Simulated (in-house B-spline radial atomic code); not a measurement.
Md⁸⁺. Computed with a B-spline radial atomic code. Model: all-electron spherical atom, spin shells full or empty, radial basis limit, no spin-orbit coupling, Breit or QED, empty-state partial waves extrapolated as (l+1/2)^-4, RPA, G0W0 and static COHSEX of the highest shell as one setting changes (uncorrelated shells keep exact exchange).

Without the two-electron picture change, core correlation of heavy ions comes too large.

Given: element Md; charge 8; filled core Rn; hamiltonian one-electron scalar X2C; mean-field start Hartree-Fock; highest l of empty states 9; nuclear rms radius 5.8921 fm; highest mean-field shell 6p down.

Shell: 5f 7 0 (electrons up and down).

```tsv
lowest nl shells left uncorrelated	RPA correlation energy (hartree)	G0W0 level (eV)	G0W0 minus most complete (meV)	COHSEX level (eV)	linearised minus solved G0W0 (meV)
0	-8.4379	-142.91	0	-145.47	-0.3
1	-8.0971	-142.91	0.4	-145.47	-0.3
2	-7.8619	-142.91	0.6	-145.47	-0.3
3	?	?	?	?	?
4	-6.9901	-142.91	1	-145.47	-0.3
5	-6.3506	-142.91	-4.5	-145.48	-0.3
6	-5.2668	-142.9	4.8	-145.46	-0.3
7	-5.0833	-142.91	0	-145.47	-0.3
8	-4.5264	-142.94	-27.6	-145.53	-0.4
9	?	?	?	?	?
10	-2.139	-142.8	106.1	-145.3	-0.3
11	-2.0026	-142.81	101.8	-145.32	-0.3
12	-1.567	-142.84	71.2	-145.39	-0.3
13	-0.72246	-142.6	311.1	-144.97	-0.2
14	-0.59542	-143.07	-158.5	-145.52	-0.4
15	-0.18322	-142.39	521.2	-144.23	-0.2
```

Q: What follows for lowest nl shells left uncorrelated = 9?

A: RPA correlation energy -3.5471 hartree; G0W0 level -142.91 eV; G0W0 minus most complete 4.4 meV; COHSEX level -145.48 eV; linearised minus solved G0W0 -0.3 meV.

Q: What follows for lowest nl shells left uncorrelated = 3?

A: RPA correlation energy -7.1945 hartree; G0W0 level -142.91 eV; G0W0 minus most complete 1.4 meV; COHSEX level -145.47 eV; linearised minus solved G0W0 -0.3 meV.

Cost: 16 timed runs behind this took 2.7 to 18 s of wall time each (median 9.9 s), on one thread of Arm Neoverse N1. The hosts were shared with other jobs, which can slow a run.
